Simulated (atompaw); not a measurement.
**Building the PAW (atompaw) potential for americium (PBEsol, scalar-relativistic).**

Input for atompaw 4.2.0.5:

```
Am 95
GGA-PBESOL scalarrelativistic loggrid 2001 logderivrange -6 5 276
7 7 6 5 0 0
7 1 0
6 2 0
5 3 7
0 0 0
c
c
c
c
c
v
v
c
c
c
c
v
v
c
c
c
v
c
v
3
3.00 2.30 2.80 2.95
n
n
y
0.6
n
y
0.35
n
bloechl sinc
bessel
PWSCFOUT
UPFDX 0.0125d0 UPFXMIN -7.d0 UPFZMESH 95.d0
END
```

Command:

```bash
atompaw < Am.input > Am.log
```

Resulting log (summary file):

```
Completed calculations for Am (AE)

 Exchange-correlation type: GGA, Perdew-Burke-Ernzerhof modified (PBEsol)

 Radial integration grid is logarithmic
 r0 =   7.3182042E-05 h =   6.9522940E-03   n =      2001 rmax =   8.0000000E+01

 Scalar relativistic calculation

 AEatom converged in  39 iterations
   nz     =  95.00
   delta  =       6.772929282692E-15

 All Electron Orbital energies:
  n  l      occupancy      energy
  1  0      2.0000000E+00 -9.2330010E+03
  2  0      2.0000000E+00 -1.7477180E+03
  3  0      2.0000000E+00 -4.4573723E+02
  4  0      2.0000000E+00 -1.1561463E+02
  5  0      2.0000000E+00 -2.5957714E+01
  6  0      2.0000000E+00 -3.7406924E+00
  7  0      2.0000000E+00 -2.8727862E-01
  2  1      6.0000000E+00 -1.4336143E+03
  3  1      6.0000000E+00 -3.5929861E+02
  4  1      6.0000000E+00 -8.7440293E+01
  5  1      6.0000000E+00 -1.7102110E+01
  6  1      6.0000000E+00 -1.6829301E+00
  7  1      0.0000000E+00 -6.6702333E-02
  3  2      1.0000000E+01 -2.8837545E+02
  4  2      1.0000000E+01 -6.0495582E+01
  5  2      1.0000000E+01 -8.1670310E+00
  6  2      0.0000000E+00 -8.8159948E-02
  4  3      1.4000000E+01 -3.2393344E+01
  5  3      7.0000000E+00 -1.8781620E-01

 Total energy
   Total                    :   -60766.32647352293134

 ---
 Completed calculations for Am (SC)

 Exchange-correlation type: GGA, Perdew-Burke-Ernzerhof modified (PBEsol)

 Radial integration grid is logarithmic
 r0 =   7.3182042E-05 h =   6.9522940E-03   n =      2001 rmax =   8.0000000E+01

 Scalar relativistic calculation

 SCatom converged in   4 iterations
   nz     =  95.00
   delta  =       8.074385256868E-16

 Valence Electron Orbital energies:
  n  l      occupancy      energy
   6  0      2.0000000E+00 -3.7406924E+00
   7  0      2.0000000E+00 -2.8727863E-01
   6  1      6.0000000E+00 -1.6829301E+00
   7  1      0.0000000E+00 -6.6702333E-02
   6  2      0.0000000E+00 -8.8159948E-02
   5  3      7.0000000E+00 -1.8781620E-01

 Total energy
   Total                    :   -60766.32647348201863
   Valence                  :    -1124.72249465848677

 PAW parameters:
       lmax =            3
         rc =    3.0057298732637454
        irc =         1529
   rc_shape =    2.3078720049470656
    rc_vloc =    2.8038563336152569
    rc_core =    2.9642246453060310
   Vloc: truncated form - Vps(r)=A.sin(qr)/r for r<rc
   Projector type: Bloechl + Gram-Schmidt ortho.
   Sinc^2 compensation charge shape zeroed at   2.3079E+00

 Number of basis functions     8
 No.   n  nodes  l      Energy         Cp coeff         Occ
  1    6    5    0   -0.3740692E+01  0.4681348E+01  0.2000000E+01
  2    7    6    0   -0.2872786E+00  0.1845250E+01  0.2000000E+01
  3    6    4    1   -0.1682930E+01  0.4631765E+01  0.6000000E+01
  4    7    5    1   -0.6670233E-01  0.3804049E+01  0.0000000E+00
  5    6    3    2   -0.8815995E-01  0.3508080E+01  0.0000000E+00
  6  999    4    2    0.6000000E+00  0.1827975E+02  0.0000000E+00
  7    5    1    3   -0.1878162E+00  0.1385224E+02  0.7000000E+01
  8  999    2    3    0.3500000E+00  0.1761232E+02  0.0000000E+00

 Eigenvalues of overlap operator (in the basis of projectors):
    1        2.10006610E-02
    2        2.65165878E-01
    3        7.57048213E-01
    4        1.67839254E+00
    5        2.03941925E+00
    6        2.57400606E+00
    7        9.43470307E+00
    8        2.09950594E+01

 Orbital leakage outside PAW augmentation regions
   orb  is_core?  %out_of_sphere
   1 0    T           0.00
   2 0    T           0.00
   3 0    T           0.00
   4 0    T           0.00
   5 0    T           0.00
   6 0    F           0.31
   7 0    F          76.80
   2 1    T           0.00
   3 1    T          -0.00
   4 1    T           0.00
   5 1    T           0.00
   6 1    F           3.54
   7 1    F          95.94
   3 2    T           0.00
   4 2    T           0.00
   5 2    T           0.00
   6 2    F          57.34
   4 3    T           0.00
   5 3    F           3.56

 Summary of PAW energies
   Total valence energy     :  -1124.72248988698220
   Smooth energy            :     65.87467519851144
   One center               :  -1190.59716508549354
   Smooth kinetic           :     31.21354587420518
   Vloc energy              :     36.00786043119457
   Smooth exch-corr         :    -13.97953818016559
   One-center xc            :   -972.60300404138627
```

The run took about 11 s on one core of a shared server CPU.
